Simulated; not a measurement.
`CO[Si](C)(O)Cl` + `C[SiH2][Al]([F])[F]` → `CO[Si](C)(O)F` + `C[SiH2][Al]([F])[Cl]`  (redistribution)

Program: an electronic-structure code. Geometries: PBE0-D4/def2-TZVP. ΔE: electronic, gas phase. CCSD(T)/CBS is the MP2 limit (def2-TZVPP, def2-QZVPP) plus CCSD(T) − MP2 in def2-TZVPP, frozen cores. Each species was taken in one conformer, which may not be the lowest.

| species | HF/def2-QZVPP energy (Eh) |
| --- | --- |
| `CO[Si](C)(O)Cl` | -978.30306 |
| `C[SiH2][Al]([F])[F]` | -770.83154 |
| `CO[Si](C)(O)F` | -618.28611 |
| `C[SiH2][Al]([F])[Cl]` | -1130.86368 |

(1) Work out ΔE.

Largest T1 diagnostic among the species: 0.013.

Answers

(1) ΔE = (-618.28611) + (-1130.86368) − (-978.30306) − (-770.83154) = -0.01519 Eh = -9.5 kcal/mol. CCSD(T)/CBS gives -6.0 kcal/mol.

In def2-TZVPP, CCSD(T) changes the Hartree–Fock value by +3.3 kcal/mol (the triples alone add +0.5 kcal/mol) and MP2 changes it by +4.4 kcal/mol. From PBE to PBE0 (25 % exact exchange), in def2-TZVPP and without D4, ΔE moves by −1.1 kcal/mol.

Wall-clock times of runs on species here: CCSD(T)/def2-TZVPP single point (4 runs), 4.1 s to 2.5 min each. They ran on 2 to 4 threads of AMD EPYC 7R13 or Arm Neoverse V1, plus one NVIDIA H100 GPU for 2 of the runs. Shared hosts and GPUs; development build.
